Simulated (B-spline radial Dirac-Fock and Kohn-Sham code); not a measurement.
These are calculated numbers from an atomic code on a B-spline grid; the model is Dirac-Fock ΔSCF + Breit + QED. Free neutral atoms.

Q: Order these X-ray lines by photon energy, lowest first.
A. W Lγ2
B. Ra Lβ2
C. Tl Lγ6
D. At Lβ4
E. Np Lα2
F. At Lα2

A: F (11303.7 eV), A (11608.8 eV), D (13486.7 eV), E (13757.4 eV), C (14683.8 eV), B (14836.4 eV).
